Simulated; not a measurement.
`CO[CH2][GeH3]` + NH₃ → `COCN` + GeH₄  (substitution at a C–Ge bond)

Calculated with an electronic-structure code (gas phase, PBE0-D4/def2-TZVP geometries, no zero-point term in ΔE). CCSD(T)/CBS is the MP2 limit (def2-TZVPP, def2-QZVPP) plus CCSD(T) − MP2 in def2-TZVPP, frozen cores. This one scheme is used for every species. Functionals use def2-TZVPP. B3LYP here is the variant with VWN-RPA as its local correlation; programs differ in this. For Ge outer-core shells are correlated without core-valence functions, which leaves a few kJ/mol of doubt a bond. Scalar relativity is left out up to krypton. Each species was taken in one conformer, which may not be the lowest.

```
             level  ΔE (kJ/mol)  difference from CCSD(T)/CBS
            PBE-D4         13.7                         -8.3
         r2SCAN-D4         13.5                         -8.5
           PBE0-D4         13.5                         -8.5
          B3LYP-D4         14.6                         -7.4
           ωB97X-V         12.0                        -10.0
           ωB97M-V         14.7                         -7.3
            B2PLYP         15.5                         -6.5
               PBE         12.4                         -9.6
            r2SCAN         13.0                         -9.0
     HF/def2-TZVPP          7.3                        -14.7
    MP2/def2-TZVPP         22.5                          0.5
   CCSD/def2-TZVPP         17.7                         -4.3
    MP2/def2-QZVPP         24.7                          2.7
SCS-MP2/def2-QZVPP         21.6                         -0.4
      HF/CBS(def2)          7.2                        -14.8
    CCSD/CBS(def2)         21.6                         -0.4
       CCSD(T)/CBS         22.0                            0
```

Largest T1 diagnostic among the species: 0.012.

In def2-TZVPP, CCSD(T) changes the Hartree–Fock value by +10.8 kJ/mol (the triples alone add +0.5 kJ/mol) and MP2 changes it by +15.2 kJ/mol.

CCSD(T)/CBS has its own doubt, a few kJ/mol and more with outer-core shells, so smaller differences from it don't rank the levels.

Wall-clock times of runs on species here (4 to 12 atoms): PBE0-D4/def2-TZVPP single point (4 runs), 0.46 to 3.1 s each on 2 to 4 threads; r2SCAN-D4/def2-TZVPP single point (4 runs), 1.4 to 4.6 s each on 2 to 4 threads; CCSD(T)/def2-TZVPP single point (4 runs), 1.6 s to 3.7 min each on 2 to 4 threads, plus one NVIDIA H100 GPU for one of the runs; CCSD(T)/def2-QZVPP single point (3 runs), 10 to 47 s each on 2 threads, plus one NVIDIA H100 GPU for one of the runs. They ran on AMD EPYC 7R13 or Arm Neoverse V2 (where recorded). Some hosts and some GPUs were shared, and the program was a development build.
